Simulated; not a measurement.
Input (PBE0/def2-TZVP):

Input:
```yaml
crystal:
  periodic: [false, false, false]
  atoms:
    - {symbol: C, position_ang: [-1.21975165, -0.09660467, 0.10658521]}
    - {symbol: Si, position_ang: [0.60074938, 0.08457571, -0.13028404]}
    - {symbol: H, position_ang: [-1.94892057, 0.22509842, -0.62754448]}
    - {symbol: H, position_ang: [-1.64689214, -0.53887639, 1.00270837]}
    - {symbol: H, position_ang: [1.29292919, -1.23491553, -0.11355452]}
    - {symbol: H, position_ang: [1.21090211, 0.94426164, 0.92285586]}
basis:
  gaussian:
    orbitals: def2-TZVP
hamiltonian:
  xc: {name: PBE0}
magnetization: {spin_polarized: true, initial_magnetization: 2}
```

End of the output:

```
integrals: 0.02 GiB planned
624 factors; their error is unknown
mean field: 0.27 GiB planned
mean field evaluation 1: about -8968.9879 eV, gradient 2.6e1 eV
mean field evaluation 2: about -8967.6742 eV, gradient 2.9e1 eV
mean field evaluation 4: about -8972.4777 eV, gradient 5.6e-1 eV
mean field evaluation 8: about -8972.5093 eV, gradient 1.5e-1 eV
mean field evaluation 16: about -8972.5094 eV, gradient 2.7e-5 eV
mean field -8972.50938330 eV, -329.7336380509 hartree, gradient 2.7e-5 eV, S^2 2.005432; 0 other end points of the search recorded, 0 dependent functions left out
reference -8972.50941137 eV, -329.7336390825 hartree; 13, 11 occupied and 79, 81 virtual orbitals, 624 factors
Total energy: -8972.50941137 eV, -329.7336390825 hartree
```
